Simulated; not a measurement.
Problem. Species: Pa. Configuration: [Rn] 5f2 6d1 7s2. Method: scalar-relativistic Kohn-Sham, PBEsol, spin-polarised, spherical densities, finite nucleus; open shells are filled with parallel spins first (spin-orbit coupling, left out, can overturn this in heavy ions); Fermi nuclear charge, rms radius 5.6995 fm; computed with a radial shooting solver on a logarithmic mesh with Libxc functionals. Some entries of the table are withheld. Estimate them.

| orbital | occ. | eigenvalue (hartree) | <1/r> (bohr^-1) |
|---|---|---|---|
| 1s down | 1 | -4147.231 | 120.2 |
| 1s up | 1 | -4147.231 | 120.2 |
| 2s up | 1 | -772.2917 | 28.32 |
| 2s down | 1 | -772.2912 | 28.32 |
| 2p up | 3 | -644.5395 | 23.81 |
| 2p down | 3 | -644.5390 | 23.81 |
| 3s up | 1 | -194.2380 | 10.45 |
| 3s down | 1 | -194.2324 | 10.45 |
| 3p up | 3 | -158.6517 | 9.180 |
| 3p down | 3 | -158.6460 | 9.180 |
| 3d up | 5 | -127.1250 | 8.529 |
| 3d down | 5 | -127.1204 | 8.529 |
| 4s up | 1 | -49.09938 | 4.558 |
| 4s down | 1 | -49.09525 | 4.558 |
| 4p up | 3 | -37.46120 | 4.022 |
| 4p down | 3 | -37.45761 | 4.022 |
| 4d up | 5 | -25.53295 | 3.633 |
| 4d down | 5 | -25.52903 | 3.633 |
| 4f up | 7 | -12.82159 | 3.287 |
| 4f down | 7 | -12.81576 | 3.287 |
| 5s up | 1 | -10.81579 | 2.044 |
| 5s down | 1 | -10.79583 | 2.046 |
| 5p up | 3 | -7.24265 | 1.765 |
| 5p down | 3 | -7.21605 | 1.768 |
| 5d up | 5 | -3.43291 | 1.456 |
| 5d down | 5 | -3.39825 | 1.459 |
| 6s up | 1 | -1.69495 | 0.8715 |
| 6s down | 1 | -1.64949 | 0.8709 |
| 6p up | 3 | -0.84075 | (1) |
| 6p down | 3 | -0.79755 | (2) |
| 7s up | 1 | -0.16238 | 0.3082 |
| 7s down | 1 | -0.14073 | 0.2964 |
| 5f up | 2 | (3) | 0.8532 |
| 6d up | 1 | -0.09968 | 0.3982 |
| 6d down | 0 | -0.06986 | 0.3779 |
| 5f down | 0 | (4) | 0.8474 |

Solution. 
(1) 6p up <1/r> (bohr^-1): 0.6933
(2) 6p down <1/r> (bohr^-1): 0.6915
(3) 5f up eigenvalue (hartree): -0.10379
(4) 5f down eigenvalue (hartree): -0.06117

Timing: the run behind this took 0.32 s on one thread (processor not recorded).
